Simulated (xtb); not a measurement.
Input for xtb:
```
$ xtb mol.xyz --gfn 2 --uhf 1 --opt vtight --json

# file mol.xyz
4

C     -0.03907222    -0.04460160     0.03094059
H     -0.01309909     1.11671276    -0.01855048
H      0.94650060    -0.50036828    -0.00343419
H     -0.91202290    -0.56529474    -0.01118291
```

Problem. What does this run give for the total energy at the end of the optimisation, dipole moment?

Solution. 
```json
{
 "total_energy_at_the_end_of_the_optimisation": "-3.5630 Eh",
 "dipole_moment": "0.00 D"
}
```
